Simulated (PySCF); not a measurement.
## How methods differ on the ionisation energy of Rn(55+)

Rn(55+) [Ar] 3d10 4s2 4p1 [4p1/2^1, M_J = 1/2] → Rn(56+) [Ar] 3d10 4s2, as a difference of total energies. All numbers are calculated (PySCF 2.14, the two-component X2C-1e Hamiltonian, in an even-tempered Gaussian basis (16 s from 8.9 bohr⁻², ratio 2.8; 13 p from 12 bohr⁻², ratio 2.8; 8 d from 21 bohr⁻², ratio 2.8; 4 f from 47 bohr⁻², ratio 3)). Correlated levels: [Ne] frozen; the 72 highest virtual spinors dropped. "Screened" scales the spin-orbit matrix elements by Boettger's factors to mimic the two-electron term; Breit and QED terms are absent.

```tsv
method	ionisation energy (eV)
GHF (spin-free)	3345.8
GMP2 (spin-free)	3346.6
GHF (screened spin-orbit)	3503.1
GMP2 (screened spin-orbit)	3503.7
```

Breit and QED terms and the two-electron picture change are absent.

The spin-free rows lack the spin-orbit shift.

For comparison: 3510 ± 5 eV (theoretical estimate listed by NIST; NIST Atomic Spectra Database, ionization energies).
